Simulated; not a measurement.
`Cl[BH][ZnH]` + `C#[C][AlH][CH3]` → `C#C[BH][ZnH]` + `[CH3][AlH][Cl]`  (redistribution)

Program: an electronic-structure code. Geometries: PBE0-D4/def2-TZVP. ΔE: electronic, gas phase. CCSD(T)/CBS is the MP2 limit (def2-TZVPP, def2-QZVPP) plus CCSD(T) − MP2 in def2-TZVPP, frozen cores. This one scheme is used for every species. Functionals use def2-TZVPP. Scalar relativity is left out up to krypton.

```tsv
level	ΔE (kJ/mol)	difference from CCSD(T)/CBS
revPBE-D4	-76.8	-6.3
B97M-V	-83.2	-12.7
PBE0-D4	-78.5	-8.0
r2SCANh-D4	-81.1	-10.6
CAM-B3LYP-D4	-77.5	-7.0
B2PLYP	-75.7	-5.2
r2SCAN	-81.4	-10.9
r2SCAN0	-80.6	-10.1
MP2/def2-SVP	-69.4	1.1
CCSD/def2-SVP	-68.3	2.2
CCSD(T)/CBS	-70.5	0
```

Largest T1 diagnostic among the species: 0.016.

Leaving LDA and LC-ωPBE aside and taking each functional with its dispersion term where it has one, the values, not all of them listed here, spread over 10.7 kJ/mol, from B97M-V to ωB97X-V. LDA lies −3.4 kJ/mol from PBE without D4. In def2-TZVPP, CCSD(T) changes the Hartree–Fock value by +9.7 kJ/mol (the triples alone add +1.1 kJ/mol) and MP2 changes it by +8.3 kJ/mol. At CCSD(T), def2-SVP lies +3.3 kJ/mol from the extrapolated value and def2-TZVPP +2.1 kJ/mol.

CCSD(T)/CBS has its own doubt, a few kJ/mol, so smaller differences from it don't rank the levels.

Wall-clock times of runs on species here (5 to 9 atoms): CCSD(T)/def2-SVP single point (2 runs), 1.1 to 2.2 s each; PBE0-D4/def2-TZVP vibrational analysis (4 runs), 56 s to 1.9 min each. They ran on 2 threads of various AMD EPYC and Arm Neoverse processors (where recorded). Some hosts were shared with other jobs. The program was a development build.
